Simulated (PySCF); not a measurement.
C3H6AlBr (SMILES C=[CH][Al]([CH3])[Br]), singlet, at a GFN2-xTB geometry (such geometries of metal compounds can be far from the true shape).

Input for PySCF:
```python
from pyscf import gto, scf, dft

mol = gto.M(
    atom='''
Al    0.217836    0.488751   -0.429171
Br   -0.389910   -0.712386    1.399319
C     0.810051    2.359350   -0.137271
H     1.286105    2.801373   -1.016868
H     1.528191    2.430118    0.689489
H    -0.024647    3.016777    0.134801
C     0.066349   -0.511921   -2.127233
C     0.347805    0.038713   -3.308050
H    -0.263296   -1.556207   -2.133251
H     0.265925   -0.494381   -4.246778
H     0.677487    1.065221   -3.389020
''',
    basis='sto-3g',
    charge=0,
    spin=0,
    verbose=4,
    max_memory=1800,
)

mf = dft.RKS(mol)
mf.xc = 'pbe'
mf = mf.density_fit(auxbasis='def2-universal-jkfit')
mf.kernel()
```

What does this run give for the total energy, HOMO energy, nuclear repulsion energy, Mulliken (on the basis functions themselves) charges in atom order, number of basis functions, HOMO-LUMO gap?


```json
{
 "total_energy": "-5802.672931 Ry",
 "HOMO energy": "-3.13 eV",
 "nuclear_repulsion_energy": "342.5545 Eh",
 "Mulliken (on the basis functions themselves) charges in atom order": "Al1 0.81, Br2 -0.30, C3 -0.44, H4 0.06, H5 0.07, H6 0.07, C7 -0.29, C8 -0.19, H9 0.07, H10 0.08, H11 0.07",
 "number_of_basis_functions": "48",
 "HOMO-LUMO gap": "4.58 eV"
}
```
